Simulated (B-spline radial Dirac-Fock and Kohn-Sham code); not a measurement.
Kohn-Sham estimates against Dirac-Fock for the levels of Pa⁺

System: Pa⁺ in the configuration [Rn] 5f2 7s2.

The density-functional columns are spherical, spin-unpolarised Dirac-Kohn-Sham results without Breit or QED terms: −ε is minus the orbital energy of the initial state and ΔSCF the difference of two total energies. The reference in the last column comes from ΔSCF Dirac-Fock with Breit, self-energy and vacuum polarisation, finite nucleus, configuration average. All numbers are from a radial B-spline solver, in eV; a selection of levels is shown. The Kohn-Sham columns are given as differences from the reference. For the 1s level of heavy atoms much of the gap between ΔSCF and the reference is the Breit and QED part, -708.1 eV here; for other levels the error of the functional can be larger.

| level | LDA −ε − DF | LDA ΔSCF − DF | PBE −ε − DF | PBE ΔSCF − DF | Dirac-Fock |
| --- | --- | --- | --- | --- | --- |
| K | -53.6 | +702.5 | +29.4 | +788.5 | 112606.7 |
| L1 | -184.7 | -39.8 | -171.2 | -26.7 | 21127.3 |
| L2 | -113.3 | +76.7 | -106.5 | +83.4 | 20326.3 |
| L3 | -151.9 | -3.5 | -148.9 | -0.7 | 16743.7 |
| M1 | -114.2 | -70.3 | -110.6 | -66.8 | 5385.4 |
| M2 | -90.1 | -42.3 | -88.5 | -40.8 | 5024.2 |
| M3 | -91.4 | -50.4 | -90.8 | -49.9 | 4193.8 |
| M4 | -66.8 | -17.1 | -66.9 | -17.3 | 3623.5 |
| M5 | -69.6 | -22.2 | -69.8 | -22.4 | 3456.4 |
| N1 | -67.9 | -48.2 | -66.1 | -46.4 | 1405.0 |
| N2 | -57.4 | -37.6 | -56.5 | -36.7 | 1242.3 |
| N3 | -56.2 | -38.1 | -55.2 | -37.3 | 1025.2 |
| N4 | -41.5 | -23.3 | -41.3 | -23.2 | 764.8 |
| N5 | -41.3 | -23.6 | -41.1 | -23.4 | 724.8 |
| N6 | -20.2 | -1.9 | -20.5 | -2.3 | 380.7 |
| N7 | -20.5 | -2.5 | -20.8 | -2.9 | 370.8 |
| O1 | -25.6 | -15.5 | -25.8 | -15.7 | 325.9 |
| O2 | -19.8 | -10.0 | -20.1 | -10.4 | 261.2 |
| O3 | -20.5 | -11.5 | -20.4 | -11.5 | 211.3 |
| O4 | -9.2 | -1.0 | -9.3 | -1.1 | 113.6 |
| O5 | -9.2 | -1.2 | -9.3 | -1.3 | 106.2 |
| O6,7 | -3.2 | +2.6 | -3.4 | +2.3 | 12.82 |
| P1 | -8.2 | -2.5 | -8.5 | -2.8 | 61.12 |
| P2 | -4.3 | +1.0 | -4.6 | +0.7 | 40.30 |
| P3 | -4.1 | +0.9 | -4.2 | +0.7 | 31.68 |
| Q1 | -1.1 | +1.8 | -1.3 | +1.5 | 11.00 |

Values without a named source are computed, but for edge energies of neutral atoms, which are taken from tables.
